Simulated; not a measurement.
Ideal-gas functions of `[AlH2][O][SiH2]S` at 600 K and 1 bar, from a frequency run at PBE0-D4/def2-TZVP.

Molar mass 108.17 g/mol, point group C1 (symmetry number 1), electronic degeneracy 1, moments of inertia 71.375, 310.432, 369.845 u Å². Harmonic wavenumbers (cm⁻¹, unscaled): 38, 67, 86, 209, 265, 490, 522, 549, 590, 621, 746, 788, 801, 903, 952, 1118, 1949, 1961, 2233, 2243, 2710.

Use S(trans) = R[1.5 ln M + 2.5 ln T − 1.1517]; rotational temperatures θ = 24.2544 K / I; S(rot) = R[ln(√π/σ · √(T³/θAθBθC)) + 1.5]; for each mode x = 1.438777 ν̃/T, S = R[x/(eˣ − 1) − ln(1 − e⁻ˣ)] and H = RT x/(eˣ − 1); 1 cm⁻¹ = 0.0119627 kJ/mol; R = 8.31446 J/(mol·K).

Q: By hand: the entropy, in J/(mol·K).

A: Translation 181.8. Rotation: θ = 0.3398, 0.0781, 0.0656 K, giving 123.4. Vibration, mode by mode: 28.24, 23.53, 21.46, 14.14, 12.22, 7.44, 6.97, 6.60, 6.09, 5.73, 4.51, 4.16, 4.06, 3.35, 3.05, 2.23, 0.44, 0.43, 0.25, 0.25, 0.09, in all 155.2. Electronic 0.0. Sum 460.4 J/(mol·K).

Q: By hand: H − E and G − E in kJ/mol, counted from the electronic energy.

A: Zero-point energy ½ × 19841 × 0.0119627 = 118.7; thermal vibration 42.7; translation, rotation and pV give 4 RT = 20.0. H − E = 181.4 kJ/mol, and G − E = 181.4 − 600 × 460.4/1000 = -94.8 kJ/mol.

Vibration gives 34 % of the entropy, 73.2 J/(mol·K) of it from the modes under 150 cm⁻¹: soft modes count most, and the harmonic formula is weakest for them. The sum counts one conformer and one mirror image; others add a mixing term.

Wall-clock times of runs on this molecule (9 atoms): PBE0-D4/def2-TZVP relaxation, 70 s; PBE0-D4/def2-TZVP vibrational analysis, 2.3 min. They ran on 2 threads of Arm Neoverse V2. The hosts were shared with other jobs. The program was a development build.
